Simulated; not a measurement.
A set of 12 reactions (ligand exchange), with CCSD(T)/CBS values in kJ/mol:

```json
{"reaction": "`O[SiH]([SiH3])[AlH][Cl]` + H₂Te → `O[SiH]([SiH3])[TeH]` + `[AlH2][Cl]`", "ΔE": "-72.6"}
{"reaction": "`FCN[SiH2]F` + H₂Te → `F[SiH2][TeH]` + `NCF`", "ΔE": "2.4"}
{"reaction": "`C/[C]([GaH2])=C\\[S][AlH2]` + `CCN` → `CC[NH][GaH2]` + `C/C=C\\[S][AlH2]`", "ΔE": "-60.1"}
{"reaction": "`O[Si]([SiH3])(S)Cl` + `[OH][Ge][O][SiH3]` → `[SiH3][O][Ge][O][SiH3]` + `O[SiH](S)Cl`", "ΔE": "-98.8"}
{"reaction": "`O[SiH]([SiH3])[AlH][Cl]` + H₂Se → `O[SiH]([SiH3])[SeH]` + `[AlH2][Cl]`", "ΔE": "-72.7"}
{"reaction": "`N[Si@@H](F)O[Si@@H](N)F` + `[NH2][GeH2][NH2]` → `[NH2][GeH2][NH][SiH](N)F` + `N[SiH](O)F`", "ΔE": "39.9"}
{"reaction": "`[CH3][GeH2][Br]` + CH₃NH₂ → `C[NH][GeH2][CH3]` + HBr", "ΔE": "86.3"}
{"reaction": "`CB[SiH2]N` + `BS` → `BSBC` + `N[SiH3]`", "ΔE": "-95.4"}
{"reaction": "`B[SiH2]C(B)F` + `C[NH][GeH3]` → `B[N](C)[GeH3]` + `B[SiH2]CF`", "ΔE": "-136.6"}
{"reaction": "`[OH][Mg][O][SiH3]` + `[OH][Ge][F]` → `[F][Ge][O][SiH3]` + `[OH][Mg][OH]`", "ΔE": "27.6"}
{"reaction": "`BC=C=C=C` + `N[SiH3]` → `BN[SiH3]` + `C=C=C=C`", "ΔE": "-105.2"}
{"reaction": "`N[Si@H](O)O[Si@@H](N)O` + `C=N` → `C=N[SiH](N)O` + `N[SiH](O)O`", "ΔE": "88.9"}
```

Computed with an electronic-structure code on PBE0-D4/def2-TZVP structures; ΔE is electronic, products minus reactants. CBS: MP2 limit from def2 TZ/QZ plus the TZ coupled-cluster correction, frozen cores. This one scheme is used for every species. Double bonds are as drawn, so ΔE can hold a change between cis and trans. Functionals use def2-TZVPP. B3LYP here is the variant with VWN-RPA as its local correlation; programs differ in this. def2 core potentials past Kr. For Br, Ga, Ge, Mg, Se, Te outer-core shells are correlated without core-valence functions, which leaves a few kJ/mol of doubt a bond. Scalar relativity is left out up to krypton. Each species was taken in one conformer, which may not be the lowest. Close contacts that the SMILES don't draw, and that count in the energies: F···B 1.87 Å in `B[SiH2]C(B)F`.

(1) Give the mean, mean absolute and largest difference (level minus CCSD(T)/CBS, kJ/mol) for: B3LYP-D4, ωB97X-V, B2PLYP, PBE, r2SCAN, B3LYP, MP2/def2-TZVPP, SCS-MP2/def2-TZVPP, CCSD/def2-TZVPP, CCSD(T)/def2-TZVPP, HF/def2-QZVPP, MP2/def2-QZVPP, HF/CBS(def2), MP2/CBS(def2). (An estimate is asked.)

The largest T1 diagnostic in the set is 0.015, for `[OH][Ge][F]` (customary mark 0.02).

CCSD(T)/CBS is a level of theory with its own doubt, and the functionals carry their triple-zeta basis error, so these figures describe this set and don't rank the functionals.

Answers

(1) The calculation gave: 
```csv
level,mean,mean absolute,largest
B3LYP-D4,2.3,2.9,6.6
ωB97X-V,2.1,3.0,7.6
B2PLYP,0.5,2.6,4.7
PBE,6.0,10.5,28.0
r2SCAN,3.3,5.2,16.6
B3LYP,2.8,4.3,10.1
MP2/def2-TZVPP,-3.2,4.0,-9.7
SCS-MP2/def2-TZVPP,-2.5,4.2,-12.0
CCSD/def2-TZVPP,0.8,3.9,8.9
CCSD(T)/def2-TZVPP,0.8,2.7,7.6
HF/def2-QZVPP,-1.5,12.0,-39.1
MP2/def2-QZVPP,-3.7,4.4,-12.2
HF/CBS(def2),-1.5,12.1,-39.1
MP2/CBS(def2),-4.0,5.3,-15.2
```

Wall times of runs on species here (2 to 15 atoms): PBE0-D4/def2-TZVPP single point (44 runs), 0.25 to 19 s each on 2 to 4 threads, plus one NVIDIA H100 GPU for 4 of the runs; B3LYP-D4/def2-TZVPP single point (44 runs), 0.35 to 28 s each on 2 to 4 threads, plus one NVIDIA H100 GPU for 4 of the runs; CCSD(T)/def2-QZVPP single point (10 runs), 3 to 85 s each on 2 to 4 threads, plus one NVIDIA H100 GPU for 2 of the runs; MP2/def2-QZVPP single point (34 runs), 3.6 to 59 s each on 2 to 4 threads, plus one NVIDIA H100 GPU for 6 of the runs; CCSD(T)/def2-TZVPP single point (44 runs), 0.75 s to 9.4 min each on 2 to 4 threads, plus one NVIDIA H100 GPU for 8 of the runs; PBE0-D4/def2-TZVP vibrational analysis (36 runs), 1.5 s to 5.7 min each on 2 to 4 threads, plus one NVIDIA H100 GPU for 3 of the runs. They ran on various AMD EPYC, Arm Neoverse and Intel Xeon processors (where recorded). Some hosts and some GPUs were shared, so the times are rough. The program was a development build.
